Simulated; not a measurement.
Molecular dynamics of CH5FGe

Input:

```yaml
crystal:
  periodic: [false, false, false]
  atoms:
    - { symbol: Ge, position_ang: [0.20887, -0.072622, -0.426919] }
    - { symbol: F, position_ang: [0.925374, 0.187011, 1.515503] }
    - { symbol: H, position_ang: [1.605483, -0.034777, 0.472757] }
    - { symbol: C, position_ang: [-0.880769, 1.557456, -0.697018] }
    - { symbol: H, position_ang: [-1.951477, 1.334913, -0.862176] }
    - { symbol: H, position_ang: [-0.770234, 2.155106, 0.231627] }
    - { symbol: H, position_ang: [-0.487046, 2.160668, -1.537567] }
    - { symbol: H, position_ang: [-0.820802, -1.247354, -0.230107] }
basis:
  gaussian: { orbitals: def2-SVP }
hamiltonian:
  xc: pbe
md:
  timestep: 0.5
  n_steps: 200
  ensemble: nve
  temperature: 300.0
  initial_velocities: maxwell_boltzmann
  seed: 2229
```

Run as:

```bash
$ dft run input.yaml --threads 2 --pin off --max-ram 3072MiB --backend cpu --events-out ev --progress --plain --runs-dir out
```

It starts at the highest image of a converged band. Of that band: A vibrational analysis at the climbing image gives 2 clearly imaginary modes (1021i, 99i cm⁻¹): a point of higher order. A lower path may pass nearby, or the ends, which weren't checked, may share the extra mode.

Output, in part (one step line in 7, the closing report, with atoms numbered from 0):

```
md step     0: t =     0.00 fs  T =   300.0 K  F+E_penalty+E_count = -60329.21801633 eV  E_kin = 0.232668 eV  conserved = -60328.98534833 eV  (26 SCF iters)
md step     7: t =     3.50 fs  T =   193.6 K  F+E_penalty+E_count = -60329.13459597 eV  E_kin = 0.150149 eV  conserved = -60328.98444736 eV  (29 SCF iters)
md step    14: t =     7.00 fs  T =   132.9 K  F+E_penalty+E_count = -60329.08754687 eV  E_kin = 0.103107 eV  conserved = -60328.98443958 eV  (30 SCF iters)
md step    21: t =    10.50 fs  T =   133.8 K  F+E_penalty+E_count = -60329.08889961 eV  E_kin = 0.103802 eV  conserved = -60328.98509738 eV  (30 SCF iters)
md step    28: t =    14.00 fs  T =    77.4 K  F+E_penalty+E_count = -60329.04419698 eV  E_kin = 0.060062 eV  conserved = -60328.98413538 eV  (29 SCF iters)
md step    35: t =    17.50 fs  T =   194.9 K  F+E_penalty+E_count = -60329.13575426 eV  E_kin = 0.151137 eV  conserved = -60328.98461748 eV  (30 SCF iters)
md step    42: t =    21.00 fs  T =   337.9 K  F+E_penalty+E_count = -60329.24717127 eV  E_kin = 0.262092 eV  conserved = -60328.98507941 eV  (28 SCF iters)
md step    49: t =    24.50 fs  T =   346.5 K  F+E_penalty+E_count = -60329.25269323 eV  E_kin = 0.268729 eV  conserved = -60328.98396446 eV  (28 SCF iters)
md step    56: t =    28.00 fs  T =   468.1 K  F+E_penalty+E_count = -60329.34865509 eV  E_kin = 0.363017 eV  conserved = -60328.98563788 eV  (27 SCF iters)
md step    63: t =    31.50 fs  T =   382.5 K  F+E_penalty+E_count = -60329.28108730 eV  E_kin = 0.296613 eV  conserved = -60328.98447392 eV  (30 SCF iters)
md step    70: t =    35.00 fs  T =   358.8 K  F+E_penalty+E_count = -60329.26151030 eV  E_kin = 0.278284 eV  conserved = -60328.98322655 eV  (27 SCF iters)
md step    77: t =    38.50 fs  T =   451.6 K  F+E_penalty+E_count = -60329.33557723 eV  E_kin = 0.350233 eV  conserved = -60328.98534448 eV  (28 SCF iters)
md step    84: t =    42.00 fs  T =   504.7 K  F+E_penalty+E_count = -60329.37772695 eV  E_kin = 0.391389 eV  conserved = -60328.98633800 eV  (28 SCF iters)
md step    91: t =    45.50 fs  T =   503.8 K  F+E_penalty+E_count = -60329.37681557 eV  E_kin = 0.390711 eV  conserved = -60328.98610454 eV  (27 SCF iters)
md step    98: t =    49.00 fs  T =   456.2 K  F+E_penalty+E_count = -60329.33820951 eV  E_kin = 0.353814 eV  conserved = -60328.98439582 eV  (28 SCF iters)
md step   105: t =    52.50 fs  T =   408.1 K  F+E_penalty+E_count = -60329.30005515 eV  E_kin = 0.316514 eV  conserved = -60328.98354075 eV  (27 SCF iters)
md step   112: t =    56.00 fs  T =   434.9 K  F+E_penalty+E_count = -60329.32225783 eV  E_kin = 0.337253 eV  conserved = -60328.98500505 eV  (28 SCF iters)
md step   119: t =    59.50 fs  T =   506.7 K  F+E_penalty+E_count = -60329.38023297 eV  E_kin = 0.392980 eV  conserved = -60328.98725307 eV  (27 SCF iters)
md step   126: t =    63.00 fs  T =   439.2 K  F+E_penalty+E_count = -60329.32707586 eV  E_kin = 0.340597 eV  conserved = -60328.98647898 eV  (27 SCF iters)
md step   133: t =    66.50 fs  T =   362.0 K  F+E_penalty+E_count = -60329.26495880 eV  E_kin = 0.280732 eV  conserved = -60328.98422638 eV  (27 SCF iters)
md step   140: t =    70.00 fs  T =   388.2 K  F+E_penalty+E_count = -60329.28457427 eV  E_kin = 0.301058 eV  conserved = -60328.98351663 eV  (27 SCF iters)
md step   147: t =    73.50 fs  T =   375.9 K  F+E_penalty+E_count = -60329.27568356 eV  E_kin = 0.291500 eV  conserved = -60328.98418403 eV  (27 SCF iters)
md step   154: t =    77.00 fs  T =   473.6 K  F+E_penalty+E_count = -60329.35466424 eV  E_kin = 0.367282 eV  conserved = -60328.98738274 eV  (27 SCF iters)
md step   161: t =    80.50 fs  T =   412.8 K  F+E_penalty+E_count = -60329.30713793 eV  E_kin = 0.320116 eV  conserved = -60328.98702195 eV  (28 SCF iters)
md step   168: t =    84.00 fs  T =   273.2 K  F+E_penalty+E_count = -60329.19601988 eV  E_kin = 0.211861 eV  conserved = -60328.98415907 eV  (28 SCF iters)
md step   175: t =    87.50 fs  T =   268.9 K  F+E_penalty+E_count = -60329.19199004 eV  E_kin = 0.208583 eV  conserved = -60328.98340725 eV  (27 SCF iters)
md step   182: t =    91.00 fs  T =   251.0 K  F+E_penalty+E_count = -60329.17850330 eV  E_kin = 0.194627 eV  conserved = -60328.98387611 eV  (27 SCF iters)
md step   189: t =    94.50 fs  T =   375.2 K  F+E_penalty+E_count = -60329.27781833 eV  E_kin = 0.291009 eV  conserved = -60328.98680979 eV  (27 SCF iters)
md step   196: t =    98.00 fs  T =   436.8 K  F+E_penalty+E_count = -60329.32594726 eV  E_kin = 0.338743 eV  conserved = -60328.98720430 eV  (28 SCF iters)
md step   200: t =   100.00 fs  T =   294.1 K  F+E_penalty+E_count = -60329.21215041 eV  E_kin = 0.228124 eV  conserved = -60328.98402689 eV  (28 SCF iters)
Total energy: -60329.21218204 eV, -2217.0576550811 hartree
Atom 0 at     0.167935    -0.079178    -0.632404 Å, force     0.691070    -0.272128     0.245371 eV/Å
Atom 1 at     1.144384     0.239880     2.196257 Å, force     0.662630    -2.499426    -1.402689 eV/Å
Atom 2 at     1.431692    -0.641509     1.809415 Å, force    -0.722587     2.430333     1.097466 eV/Å
Atom 3 at    -0.938639     1.554556    -0.664564 Å, force    -1.388955    -0.371972    -0.860483 eV/Å
Atom 4 at    -1.821329     1.521145     0.018968 Å, force     0.321683     0.229572    -0.145216 eV/Å
Atom 5 at    -0.313034     2.435097    -0.520978 Å, force     0.312828     0.517584     0.230470 eV/Å
Atom 6 at    -1.349533     1.662342    -1.733426 Å, force     0.338897    -0.180014     0.855460 eV/Å
Atom 7 at    -0.860611    -1.098041     0.089144 Å, force    -0.215566     0.146051    -0.020378 eV/Å
Dipole moment:    -0.006340    -0.097991    -0.077332 e Å
```

All steps were run. The conserved energy stayed within 0.33 meV per atom of its start (net change 0.17 meV per atom), so the integration is sound. A run of 0.1 ps of so small a system gives no equilibrium averages. The orbitals stay closed-shell, which can raise the energy where a bond breaks towards radicals; this wasn't checked here.

Between its relaxed ends the band would form F2–H3 and break Ge1–F2, Ge1–H3. These pairs go: F2–H3 1.26 → 1.00 Å, Ge1–F2 2.09 → 3.01 Å, Ge1–H3 1.66 → 2.81 Å. In the last frame they stand as after the step (other bonds may differ from the relaxed reactants and products). It ends as CH4Ge + FH. Pairs count as bonded within 1.25 times the sum of covalent radii (0.12 Å more for H–H).

Last frame:

```xyz
8
Properties=species:S:1:pos:R:3
Ge 0.168 -0.079 -0.632
F 1.144 0.240 2.196
H 1.432 -0.641 1.809
C -0.939 1.555 -0.665
H -1.821 1.521 0.019
H -0.313 2.435 -0.521
H -1.349 1.662 -1.733
H -0.861 -1.098 0.089
```

Run time: 3.6 min on 2 threads of Arm Neoverse V1, on a shared host, peak memory 0.12 GiB.
